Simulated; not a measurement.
Calculated with an electronic-structure code (gas phase, PBE0-D4/def2-TZVP geometries, no zero-point term in ΔE). CBS: MP2 limit from def2 TZ/QZ plus the TZ coupled-cluster correction, frozen cores. DFT in def2-TZVPP. For Ge, Se outer-core shells are correlated without core-valence functions, which leaves a few kJ/mol of doubt a bond. Scalar relativity is left out up to krypton. Each species was taken in one conformer, which may not be the lowest.

Reaction (ligand exchange at the Si–C bond): `N[SiH2]C(O)=[Se]` + `[NH2][GeH2][NH2]` → `N[SiH2][NH][GeH2][NH2]` + `OC=[Se]`

`N[SiH2]C(O)=[Se]`:

```xyz
10

N    -0.917   -0.991    1.205
Si    0.268    0.158    0.795
C     0.204    0.382   -1.092
O     0.739    1.511   -1.527
Se   -0.435   -0.869   -2.180
H    -1.072   -1.781    0.599
H    -1.175   -1.172    2.160
H    -0.019    1.445    1.477
H     1.693   -0.195    1.061
H     0.714    1.510   -2.500
```

`[NH2][GeH2][NH2]`:

Z-matrix (Å, degrees):
```
Ge
N 1 1.832
N 1 1.832 2 103.7
H 1 1.547 2 105.1 3 -123.1
H 1 1.547 2 116.8 3 115.1
H 2 1.010 1 115.2 3 168.1
H 2 1.010 1 114.4 3 -63.9
H 3 1.010 1 115.2 2 168.1
H 3 1.010 1 114.5 2 -63.9
```

`N[SiH2][NH][GeH2][NH2]`:

Z-matrix (Å, degrees):
```
Si
N 1 1.711
N 1 1.712 2 111.0
H 1 1.495 2 103.0 3 125.0
H 1 1.491 2 115.4 3 -117.5
Ge 2 1.844 1 126.4 3 -134.3
H 2 1.010 1 117.9 3 53.9
H 3 1.007 1 121.8 2 59.5
H 3 1.006 1 120.4 2 -149.5
N 6 1.836 2 115.9 1 -69.8
H 6 1.534 2 108.4 1 48.8
H 6 1.536 2 105.7 1 171.4
H 10 1.011 6 114.0 2 70.4
H 10 1.011 6 114.8 2 -55.8
```

`OC=[Se]`:

Cartesian coordinates in Å:
```
O -0.211 0.585 0.807
C -0.041 -0.224 -0.229
Se -1.237 -1.385 -0.771
H 0.568 1.141 0.930
H 0.920 -0.117 -0.738
```

```
             level  ΔE (kJ/mol)
         r2SCAN-D4        -45.0
           ωB97X-V        -48.8
            B2PLYP        -50.0
              PBE0        -44.3
SCS-MP2/def2-TZVPP        -54.8
     HF/def2-QZVPP        -61.3
      HF/CBS(def2)        -61.5
     MP2/CBS(def2)        -49.4
```

Problem. What does CCSD(T)/CBS give? (Estimate.)

Solution. The calculation gave: -48.6 kJ/mol. The listed levels differ from it by 3.6, -0.2, -1.4, 4.3, -6.2, -12.7, -12.9, -0.8 kJ/mol.

Largest T1 diagnostic among the species: 0.017.

From PBE to PBE0 (25 % exact exchange), in def2-TZVPP and without D4, ΔE moves by −4.6 kJ/mol. In def2-TZVPP, CCSD(T) changes the Hartree–Fock value by +8.7 kJ/mol (the triples alone add +2.3 kJ/mol) and MP2 changes it by +7.9 kJ/mol.

CCSD(T)/CBS has its own doubt, a few kJ/mol and more with outer-core shells, so smaller differences from it don't rank the levels.

Wall-clock times of runs on species here (5 to 14 atoms): PBE0-D4/def2-TZVPP single point (4 runs), 1.1 to 4.4 s each on 2 to 4 threads, plus one NVIDIA H100 GPU for one of the runs; wB97X-V/def2-TZVPP single point (4 runs), 2.8 to 9.5 s each on 2 to 4 threads, plus one NVIDIA H100 GPU for one of the runs; CCSD(T)/def2-TZVPP single point (4 runs), 14 s to 4.1 min each on 2 to 4 threads, plus one NVIDIA H100 GPU for one of the runs; PBE0-D4/def2-TZVP vibrational analysis (3 runs), 39 s to 3 min each on 2 to 4 threads. They ran on various AMD EPYC and Arm Neoverse processors (where recorded). Some hosts and some GPUs were shared, so the times are rough. The program was a development build.
